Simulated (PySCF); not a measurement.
These are B3LYP-D3(BJ)/def2-TZVP // r2SCAN-D4/def2-SVP (PySCF 2.14.0) values and carry that method's errors. Isolated molecules, 0 K electronic values unless said otherwise. B3LYP has the VWN-RPA correlation part, as in Gaussian. 

Reference species: [Hf(CH3)3(H)] (neutral, multiplicity 1).

| Property | Value |
|---|---|
| coordination number | 4 |
| charge on the central atom (Mulliken) | 1.19 e |
| LUMO | -0.95 eV |

Changed species: [Hf(H)4] (4 of 4 CH3 replaced by H; the reference has 1 of 4 CH3 replaced by H).

What does the change do to the coordination number, charge on the central atom (Mulliken) and LUMO?

the coordination number stays essentially unchanged; the charge on the central atom (Mulliken) decreases by 0.37 e, to 0.82 e; the LUMO falls by 1.39 eV, to -2.34 eV.
